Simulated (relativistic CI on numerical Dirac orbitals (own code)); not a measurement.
# Forbidden transitions in Db XXXII

These numbers are calculated, not measured: Dirac-Coulomb-Breit CI, separate exchange-only KLI orbitals for each configuration, a model potential for QED, unscaled Slater integrals (own radial code, finite nucleus).

Configuration list (outside the closed core [Kr] 4d10 4f14): 5s2 5p6 5d6, 5s2 5p6 5d5 5f, 5s2 5p5 5d7, 5s2 5p4 5d8, 5s2 5p6 5d5 6s, 5s2 5p6 5d5 5g, 5s 5p6 5d7, 5s2 5p6 5d5 6p, 5s2 5p6 5d4 5f 6s, 5s2 5p6 5d4 6s2, 5p6 5d8, 5s2 5p6 5d5 6d, 5s2 5p6 5d5 7s, 5s 5p6 5d6 6s, 5s 5p6 5d5 6s2, 5p6 5d7 6s. Levels of other configurations are missing.

| λ vac (Å) | Lower | Upper | Type | A (s⁻¹) | log gf |
| --- | --- | --- | --- | --- | --- |
| 378.87 | 5s2 5p6 5d6 3F_4 [1] | 5s2 5p6 5d6 3F_3 [15] | M1 | 1.77e+04 | -5.57 |
| 382.28 | 5s2 5p6 5d6 3F_4 [1] | 5s2 5p6 5d6 1G_4 [14] | M1 | 2.37e+03 | -6.33 |
| 394.40 | 5s2 5p6 5d6 5D_3 [4] | 5s2 5p6 5d6 1G_4 [24] | M1 | 1.18e+04 | -5.61 |
| 403.33 | 5s2 5p6 5d6 3P_2 [2] | 5s2 5p6 5d6 3F_3 [15] | M1 | 2.13e+04 | -5.44 |
| 408.85 | 5s2 5p6 5d6 3P_2 [2] | 5s2 5p6 5d6 3D_2 [13] | M1 | 1.34e+04 | -5.77 |
| 421.49 | 5s2 5p6 5d6 5D_4 [5] | 5s2 5p6 5d6 3F_3 [22] | M1 | 1.45e+04 | -5.57 |
| 428.81 | 5s2 5p6 5d6 5D_1 [6] | 5s2 5p6 5d6 3D_1 [23] | M1 | 8.14e+04 | -5.17 |
| 438.56 | 5s2 5p6 5d6 3F_4 [1] | 5s2 5p6 5d6 3D_3 [10] | M1 | 4.67e+04 | -5.03 |
| 439.87 | 5s2 5p6 5d6 3G_5 [7] | 5s2 5p6 5d6 1G_4 [24] | M1 | 9.10e+04 | -4.62 |
| 444.18 | 5s2 5p6 5d6 5D_4 [5] | 5s2 5p6 5d6 3H_5 [20] | M1 | 9.29e+03 | -5.52 |
| 450.77 | 5s2 5p6 5d6 5D_3 [4] | 5s2 5p6 5d6 5D_3 [19] | M1 | 1.10e+05 | -4.63 |
| 460.09 | 5s2 5p6 5d6 5D_4 [5] | 5s2 5p6 5d6 5D_3 [19] | M1 | 9.14e+04 | -4.69 |
| 463.36 | 5s2 5p6 5d6 3F_2 [9] | 5s2 5p6 5d6 3F_2 [25] | M1 | 7.54e+04 | -4.92 |
| 465.67 | 5s2 5p6 5d6 3G_5 [7] | 5s2 5p6 5d6 1I_6 [21] | M1 | 2.91e+04 | -4.91 |
| 469.79 | 5s2 5p6 5d6 5D_4 [5] | 5s2 5p6 5d6 3H_4 [18] | M1 | 2.23e+05 | -4.18 |
| 471.67 | 5s2 5p6 5d6 3P_2 [2] | 5s2 5p6 5d6 3D_3 [10] | M1 | 1.55e+04 | -5.44 |
| 472.44 | 5s2 5p6 5d6 3H_6 [8] | 5s2 5p6 5d6 1I_6 [21] | M1 | 6.69e+04 | -4.54 |
| 472.72 | 5s2 5p6 5d6 3F_4 [1] | 5s2 5p6 5d6 3G_5 [7] | M1 | 3.34e+04 | -4.91 |
| 474.25 | 5s2 5p6 5d6 3D_3 [10] | 5s2 5p6 5d6 1G_4 [24] | M1 | 2.31e+04 | -5.15 |
| 482.08 | 5s2 5p6 5d6 3P_2 [2] | 5s2 5p6 5d6 3F_2 [9] | M1 | 9.85e+04 | -4.77 |
| 487.54 | 5s2 5p6 5d6 3F_2 [9] | 5s2 5p6 5d6 3D_1 [23] | M1 | 3.11e+04 | -5.48 |
| 491.06 | 5s2 5p6 5d6 3F_2 [9] | 5s2 5p6 5d6 3F_3 [22] | M1 | 4.88e+04 | -4.91 |
| 491.60 | 5s2 5p6 5d6 3G_5 [7] | 5s2 5p6 5d6 3H_5 [20] | M1 | 4.42e+04 | -4.75 |
| 499.15 | 5s2 5p6 5d6 3H_6 [8] | 5s2 5p6 5d6 3H_5 [20] | M1 | 8.56e+04 | -4.45 |
| 501.15 | 5s2 5p6 5d6 5D_3 [4] | 5s2 5p6 5d6 5D_2 [16] | M1 | 2.60e+05 | -4.31 |
| 501.87 | 5s2 5p6 5d6 3P_0 [3] | 5s2 5p6 5d6 3P_1 [12] | M1 | 6.58e+04 | -5.13 |
| 502.36 | 5s2 5p6 5d6 3D_3 [10] | 5s2 5p6 5d6 3F_3 [22] | M1 | 7.18e+04 | -4.72 |
| 512.33 | 5s2 5p6 5d6 5D_1 [6] | 5s2 5p6 5d6 5D_0 [17] | M1 | 3.79e+05 | -4.83 |
| 523.16 | 5s2 5p6 5d6 3G_5 [7] | 5s2 5p6 5d6 3H_4 [18] | M1 | 3.94e+04 | -4.84 |
| 526.80 | 5s2 5p6 5d6 3F_4 [1] | 5s2 5p6 5d6 5D_4 [5] | M1 | 1.48e+05 | -4.26 |
| 527.65 | 5s2 5p6 5d6 5D_1 [6] | 5s2 5p6 5d6 5D_2 [16] | M1 | 8.15e+04 | -4.77 |
| 539.57 | 5s2 5p6 5d6 3F_4 [1] | 5s2 5p6 5d6 5D_3 [4] | M1 | 1.21e+05 | -4.43 |
| 544.26 | 5s2 5p6 5d6 3F_2 [9] | 5s2 5p6 5d6 5D_3 [19] | M1 | 3.54e+04 | -4.96 |
| 545.96 | 5s2 5p6 5d6 3P_0 [11] | 5s2 5p6 5d6 3D_1 [23] | M1 | 4.27e+04 | -5.24 |
| 557.58 | 5s2 5p6 5d6 3P_2 [2] | 5s2 5p6 5d6 5D_1 [6] | M1 | 1.64e+05 | -4.64 |
| 558.17 | 5s2 5p6 5d6 3D_3 [10] | 5s2 5p6 5d6 5D_3 [19] | M1 | 1.36e+04 | -5.35 |
| 571.62 | 5s2 5p6 5d6 3F_3 [15] | 5s2 5p6 5d6 1G_4 [24] | M1 | 7.11e+03 | -5.50 |
| 572.52 | 5s2 5p6 5d6 3D_3 [10] | 5s2 5p6 5d6 3H_4 [18] | M1 | 1.01e+04 | -5.35 |
| 583.85 | 5s2 5p6 5d6 3P_1 [12] | 5s2 5p6 5d6 3D_1 [23] | M1 | 3.48e+04 | -5.27 |
| 590.58 | 5s2 5p6 5d6 3P_2 [2] | 5s2 5p6 5d6 5D_3 [4] | M1 | 4.27e+04 | -4.81 |
| 595.39 | 5s2 5p6 5d6 3D_2 [13] | 5s2 5p6 5d6 3D_1 [23] | M1 | 3.06e+04 | -5.31 |
| 604.26 | 5s2 5p6 5d6 1G_4 [14] | 5s2 5p6 5d6 3F_3 [22] | M1 | 3.52e+04 | -4.87 |
| 652.01 | 5s2 5p6 5d6 1G_4 [14] | 5s2 5p6 5d6 3H_5 [20] | M1 | 2.09e+04 | -4.83 |
| 682.21 | 5s2 5p6 5d6 3D_2 [13] | 5s2 5p6 5d6 5D_3 [19] | M1 | 7.37e+03 | -5.44 |
| 728.18 | 5s2 5p6 5d6 3P_0 [3] | 5s2 5p6 5d6 5D_1 [6] | M1 | 2.24e+04 | -5.27 |

Terms are leading LS components. Brackets give the number of a level in order of energy, since labels repeat. The list gives strong lines, with weight on those to low levels, among the lowest 200 of 2842 levels, so that lines to higher ones, which can be the strongest, are missing. Levels whose partners in the same complex of configurations lie outside the list can be far off, and so can their lines. Rates are taken at the computed energies, electric ones in the length gauge.

At this charge energies of transitions that change n are usually good to better than 1 %, and those within a shell (Δn = 0) to a few per cent. Terms inside the open d or f shell come out 10 to 20 % too wide with unscaled integrals.

From the table, what is the radiative lifetime of 5s2 5p6 5d6 3D_1?

The listed rates from this level add up to about 2.21e+05 s⁻¹, 99 % of its decay; with all channels τ = 4.49e-06 s.

LS names give the leading component of a level, which can be under half, so a name can repeat, a term be missing and a line seem to break the LS rules.

The run behind this needed 3.7 s of wall time on one thread (processor not recorded).
